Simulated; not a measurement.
CH₆FNOSi, SMILES CO[SiH](N)F.

Coordinates come from a B3LYP-D3(BJ)/def2-SVP optimisation. This is a generated structure with no PubChem entry under its InChIKey; it may be hypothetical. The values are those of a single conformer.

Two levels are set side by side: PBE/def2-SVPD and PBE0/def2-SVPD. Energy differences of separate SCF runs at the same geometry; the states with an electron removed or added have multiplicity 2 and 2. Differences are taken from unrounded values.

| quantity | PBE |
|---|---|
| vertical ionisation energy (eV) | 9.77 |
| vertical singlet–triplet gap (eV) | 6.46 |

Problem. These are the PBE values. What does PBE0 give? (The exact figures need the calculation; the answer reports its results.)

Solution. 
| quantity | PBE0 | PBE minus PBE0 |
|---|---|---|
| vertical ionisation energy (eV) | 10.24 | -0.48 |
| vertical singlet–triplet gap (eV) | 6.68 | -0.22 |
